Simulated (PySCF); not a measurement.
# Ionisation energy of Ac⁸⁶⁺ by level of theory

Ac⁸⁶⁺ [He] 2s1 (2S) → Ac⁸⁷⁺ 1s2 (1S), as a difference of total energies. All numbers are calculated (PySCF 2.14, the spin-free X2C one-electron Hamiltonian (Gaussian nucleus), in an even-tempered Gaussian basis (18 s from 75 bohr⁻², ratio 2.2; 8 p from 110 bohr⁻², ratio 2.4; 5 d from 340 bohr⁻², ratio 2.4; 5 f from 510 bohr⁻², ratio 2.4; 4 g from 770 bohr⁻², ratio 2.4)). Correlated levels: nothing frozen; virtual orbitals above 40 to 60 times the deepest correlated orbital energy dropped. The calculations carry no spin-orbit coupling.

```
                 method  ionisation energy (eV)
                    UHF                 30344.8
                    LDA                 30326.4
                    PBE                 30356.7
                   PBE0                 30353.7
                 r2SCAN                 30340.7
                 M06-2X                 30358.4
                   MN15                 30392.5
    MP2 (all electrons)                 30345.0
SCS-MP2 (all electrons)                 30345.0
```

For this ion Breit and QED terms and the two-electron picture change, all absent here, outweigh the differences among the correlated methods.

For comparison: 30293.1 ± 0.5 eV (theoretical estimate listed by NIST; NIST Atomic Spectra Database, ionization energies).
